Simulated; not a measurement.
B (SMILES [B-]), charge -1, triplet (a gas-phase anion, which may not be bound at this level).

The input:
Input:
```yaml
crystal:
  periodic: [false, false, false]
  atoms:
    - {symbol: B, position_ang: [0.00000000, 0.00000000, 0.00000000]}
basis:
  gaussian:
    orbitals: cc-pVTZ
total_charge: -1
magnetization: {spin_polarized: true, initial_magnetization: 2}
correlation: {method: ccsd_t, electrons: outside_noble_gas}
```

What does this run give for the MP2 correlation energy, SCF-reference <S^2>, coupled-cluster correlation energy (without the perturbative part), T1 diagnostic, total energy?


| Property | Value |
|---|---|
| MP2 correlation energy | -0.0592 Eh |
| SCF-reference <S^2> | 2.009 |
| coupled-cluster correlation energy (without the perturbative part) | -0.0780 Eh |
| T1 diagnostic | 0.010 |
| total energy | -49.181147 Ry |

A gas-phase anion may not be bound at this level; its values then depend on the basis.
